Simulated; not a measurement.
Reactions of `[OH][Ti]([OH])([OH])[SH]`.

Computed with an electronic-structure code on PBE0-D4/def2-TZVP structures; ΔE is electronic, products minus reactants. CCSD(T)/CBS is the MP2 limit (def2-TZVPP, def2-QZVPP) plus CCSD(T) − MP2 in def2-TZVPP, frozen cores. This one scheme is used for every species. DFT in def2-TZVPP. def2 core potentials past Kr. For Br, I, Ti outer-core shells are correlated without core-valence functions, which leaves a few kJ/mol of doubt a bond. Scalar relativity is left out up to krypton. Each species was taken in one conformer, which may not be the lowest.

```
                                                                                reaction  CCSD(T)/CBS(def2) (kcal/mol)
                     `[OH][Ti]([OH])([OH])[SH]` + HCl → `[OH][Ti]([OH])([OH])[Cl]` + H₂S                         -14.4
                       `[OH][Ti]([OH])([OH])[SH]` + HI → `[OH][Ti]([OH])([OH])[I]` + H₂S                         -13.9
                  `[OH][Ti]([OH])([OH])[SH]` + `C#C` → `C#[C][Ti]([OH])([OH])[OH]` + H₂S                          14.9
         `[OH][Ti]([OH])([OH])[SH]` + `SC1=CC1` → `[OH][Ti]([OH])([SH])[SH]` + `OC1=CC1`                             ?
`[OH][Ti]([OH])([OH])[SH]` + `C[SiH2]BCCl` → `[CH3][Ti]([OH])([OH])[OH]` + `S[SiH2]BCCl`                          11.8
               `[OH][Ti]([OH])([OH])[SH]` + `COBS` → `[OH][Ti]([OH])([SH])[SH]` + `COBO`                          -9.3
                    `[OH][Ti]([OH])([OH])[SH]` + NH₃ → `[NH2][Ti]([OH])([OH])[OH]` + H₂S                             ?
                      `[OH][Ti]([OH])([OH])[SH]` + H–F → `[OH][Ti]([OH])([OH])[F]` + H₂S                         -16.0
                     `[OH][Ti]([OH])([OH])[SH]` + HBr → `[OH][Ti]([OH])([OH])[Br]` + H₂S                             ?
                     `[OH][Ti]([OH])([OH])[SH]` + H₂S → `[OH][Ti]([OH])([SH])[SH]` + H₂O                           4.7
```

Problem. Fill in the missing values. (Best estimate.)

Solution. Computed: `[OH][Ti]([OH])([OH])[SH]` + `SC1=CC1` → `[OH][Ti]([OH])([SH])[SH]` + `OC1=CC1`: +14.8 kcal/mol; `[OH][Ti]([OH])([OH])[SH]` + NH₃ → `[NH2][Ti]([OH])([OH])[OH]` + H₂S: +7.4 kcal/mol; `[OH][Ti]([OH])([OH])[SH]` + HBr → `[OH][Ti]([OH])([OH])[Br]` + H₂S: -15.5 kcal/mol.

Largest T1 diagnostic: 0.026, for `[OH][Ti]([OH])([SH])[SH]`, so its coupled-cluster energy is less sure.

Wall-clock times of runs on species here (2 to 13 atoms): PBE0-D4/def2-TZVPP single point (23 runs), 0.15 to 6 s each on 2 to 8 threads, plus one NVIDIA H100 GPU for one of the runs; MP2/def2-QZVPP single point (14 runs), 11 to 34 s each on 2 to 8 threads; PBE0-D4/def2-TZVP relaxation (23 runs), 0.6 s to 1.7 min each on 2 to 8 threads, plus one NVIDIA H100 GPU for one of the runs; PBE0-D4/def2-TZVP vibrational analysis (21 runs), 0.8 s to 3 min each on 2 to 8 threads, plus one NVIDIA H100 GPU for one of the runs. They ran on various AMD EPYC and Arm Neoverse processors (where recorded). Some hosts and some GPUs were shared with other jobs. The program was a development build.
